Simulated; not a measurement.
The gradient vanishes at this geometry of C2H6GaN, reached from a start meant as C2H6GaN.

```xyz
10

C     -0.9906     1.1309     0.0699
N     -1.4709    -0.3834     0.1542
C      0.3588     1.1748    -0.0634
Ga     1.7052    -0.2368    -0.1625
H     -1.9841    -0.4906     1.0353
H     -0.7224    -1.1110     0.0964
H     -2.1490    -0.5298    -0.6008
H      0.7486     2.1992    -0.1262
H      3.2510     0.0222    -0.3183
H      1.2533    -1.7754    -0.0845
```
Charge 0, spin multiplicity 1.

A frequency calculation with PBE/def2-TZVP, restricted follows. What does it show?

Minimum. Vibrational wavenumbers (cm⁻¹): 149, 178, 178, 277, 351, 453, 532, 554, 639, 751, 757, 947 (the lowest ones). Another start of this set ends 48.3 kcal/mol lower at this level (the intended structure, SMILES C/N=[CH]\[GaH2]; Cs).
